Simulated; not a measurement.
The numbers below are computed, except where a source is named.
Md2.5+, configuration [Rn] 5f11.5 6d1 (fractional occupations, a model configuration).

Code: a radial shooting solver on a logarithmic mesh with Libxc functionals. Model: Dirac Kohn-Sham, BLYP, spin-unpolarised, spherical densities, point nucleus; open shells are shared between the two j in proportion to 2j + 1.

Energy parts (eV):
part                       energy
total                  -975745.58
kinetic                1275930.92
electron-nucleus      -2592102.16
Hartree                 356025.86
exchange-correlation    -15600.20

Orbitals (lengths in bohr, moments of r in powers of bohr):
orbital,occ.,eigenvalue (eV),<r^4>,small-component weight
1s1/2,2,-146281.7,1.160e-07,1.60e-01
2s1/2,2,-28360.74,0.00001496,3.84e-02
2p1/2,2,-27408.08,8.310e-06,3.86e-02
2p3/2,4,-21236.61,0.00001881,3.11e-02
3s1/2,2,-7382.627,0.0005326,1.34e-02
3p1/2,2,-6953.536,0.0004445,1.33e-02
3p3/2,4,-5496.750,0.0008032,1.11e-02
3d3/2,4,-4851.058,0.0004957,1.10e-02
3d5/2,6,-4574.066,0.0005824,1.05e-02
4s1/2,2,-1997.552,0.01034,5.02e-03
4p1/2,2,-1799.856,0.01030,4.91e-03
4p3/2,4,-1402.567,0.01737,4.07e-03
4d3/2,4,-1099.056,0.01726,3.85e-03
4d5/2,6,-1029.127,0.01977,3.66e-03
4f5/2,6,-629.1357,0.01816,3.31e-03
4f7/2,8,-609.5924,0.01936,3.23e-03
5s1/2,2,-481.7622,0.1664,1.76e-03
5p1/2,2,-400.0190,0.1918,1.65e-03
5p3/2,4,-295.9494,0.3275,1.33e-03
5d3/2,4,-178.3930,0.4961,1.11e-03
5d5/2,6,-163.0371,0.5791,1.04e-03
6s1/2,2,-87.8077,3.865,4.37e-04
6p1/2,2,-62.9516,6.047,3.54e-04
6p3/2,4,-46.0388,12.37,2.47e-04
5f5/2,4.92857,-33.4817,3.060,5.88e-04
5f7/2,6.57143,-31.1665,3.542,5.58e-04
6d3/2,0.4,-20.4407,59.62,1.12e-04
6d5/2,0.6,-19.3317,72.19,1.00e-04

The highest occupied level is 6d5/2 at -19.332 eV. Summed over all electrons, <r^2> = 53.03 bohr^2, which gives a Langevin (diamagnetic) susceptibility term of -42 x 10^-6 cm^3/mol.

Timing: the calculation behind this took 0.22 s of wall time on one thread (processor not recorded).
